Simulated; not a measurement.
Nb4+, configuration [Ar] 3d10 4s2 4p5 4d1 5d1 (not the ground configuration).

All-electron calculation, scalar-relativistic Kohn-Sham, revPBE, spin-polarised, spherical densities, finite nucleus; open shells are filled with parallel spins first (spin-orbit coupling, left out, can overturn this in heavy ions); Fermi nuclear charge, rms radius 4.324 fm. Program: a radial shooting solver on a logarithmic mesh with Libxc functionals.

Energy parts (eV):
| part | energy |
|---|---|
| total | -103798.342 |
| kinetic | 106879.401 |
| electron-nucleus | -247981.001 |
| Hartree | 40488.560 |
| exchange-correlation | -3185.303 |

Orbitals (lengths in bohr, moments of r in powers of bohr; r(max) is where P^2 peaks):
| orbital | occ. | eigenvalue (eV) | <1/r> | r(max) |
|---|---|---|---|---|
| 1s up | 1 | -18868.26 | 42.40 | 0.02349 |
| 1s down | 1 | -18868.10 | 42.40 | 0.02349 |
| 2s up | 1 | -2690.109 | 9.527 | 0.1332 |
| 2s down | 1 | -2689.822 | 9.528 | 0.1332 |
| 2p up | 3 | -2408.170 | 9.272 | 0.1064 |
| 2p down | 3 | -2407.867 | 9.272 | 0.1064 |
| 3s up | 1 | -497.3177 | 3.255 | 0.3954 |
| 3s down | 1 | -497.0426 | 3.255 | 0.3955 |
| 3p up | 3 | -405.1428 | 3.094 | 0.3891 |
| 3p down | 3 | -404.8270 | 3.094 | 0.3892 |
| 3d up | 5 | -254.6330 | 2.859 | 0.3343 |
| 3d down | 5 | -254.2290 | 2.860 | 0.3344 |
| 4s up | 1 | -113.5025 | 1.210 | 1.020 |
| 4s down | 1 | -111.1057 | 1.215 | 1.017 |
| 4p up | 3 | -88.3067 | 1.093 | 1.098 |
| 4p down | 2 | -85.8574 | 1.094 | 1.095 |
| 4d up | 1 | -51.3742 | 0.8636 | 1.303 |
| 4d down | 0 | -49.1214 | 0.8545 | 1.305 |
| 5d up | 1 | -22.8167 | 0.3639 | 3.473 |

The highest occupied level is 5d up at -22.817 eV. The configuration is held as typed, so some empty levels lie below it. Spin moment in Bohr magnetons: 3. The density falls to 0.001 e/bohr^3 at r = 4.45 bohr. The spin density at the nucleus is -1.576 e/bohr^3 (1s -0.450, 2s -0.233, 3s 0.364, 4s -1.258). The electron density at the nucleus is 8.413e+04 e/bohr^3 (large components only). Summed over all electrons, <r^2> = 32.79 bohr^2, which gives a Langevin (diamagnetic) susceptibility term of -26 x 10^-6 cm^3/mol.

Timing: the calculation behind this took 0.22 s (wall time) on one thread (processor not recorded).
